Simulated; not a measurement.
Ideal-gas functions of FH$_{3}$OS$_{2}$Si (`O[Si](F)(S)S`) at 500 K and 1 bar, from a frequency run at PBE0-D4/def2-TZVP.

Molar mass 130.24 g/mol, point group C1 (symmetry number 1), electronic degeneracy 1, moments of inertia 176.192, 265.35, 316.652 u Å². Harmonic wavenumbers (cm⁻¹, unscaled): 126, 146, 198, 243, 256, 268, 291, 339, 476, 591, 736, 753, 827, 906, 962, 2703, 2711, 3899.

Use S(trans) = R[1.5 ln M + 2.5 ln T − 1.1517]; rotational temperatures θ = 24.2544 K / I; S(rot) = R[ln(√π/σ · √(T³/θAθBθC)) + 1.5]; for each mode x = 1.438777 ν̃/T, S = R[x/(eˣ − 1) − ln(1 − e⁻ˣ)] and H = RT x/(eˣ − 1); 1 cm⁻¹ = 0.0119627 kJ/mol; R = 8.31446 J/(mol·K).

**Question.** By hand: the entropy, in J/(mol·K).

**Answer.** Translation 180.3. Rotation: θ = 0.1377, 0.0914, 0.0766 K, giving 123.6. Vibration, mode by mode: 16.80, 15.59, 13.10, 11.46, 11.04, 10.68, 10.03, 8.84, 6.32, 4.83, 3.47, 3.34, 2.83, 2.36, 2.08, 0.03, 0.03, 0.00, in all 122.8. Electronic 0.0. Sum 426.7 J/(mol·K).

**Question.** By hand: H − E and G − E in kJ/mol, counted from the electronic energy.

**Answer.** Zero-point energy ½ × 16431 × 0.0119627 = 98.3; thermal vibration 32.0; translation, rotation and pV give 4 RT = 16.6. H − E = 146.9 kJ/mol, and G − E = 146.9 − 500 × 426.7/1000 = -66.4 kJ/mol.

Vibration gives 29 % of the entropy, 32.4 J/(mol·K) of it from the modes under 150 cm⁻¹: soft modes count most, and the harmonic formula is weakest for them. The sum counts one conformer and one mirror image; others add a mixing term.

Wall-clock times of runs on this molecule (8 atoms): PBE0-D4/def2-TZVP relaxation, 31 s; PBE0-D4/def2-TZVP vibrational analysis, 87 s. They ran on 4 threads of Arm Neoverse V2. The hosts were shared, and the program was a development build.
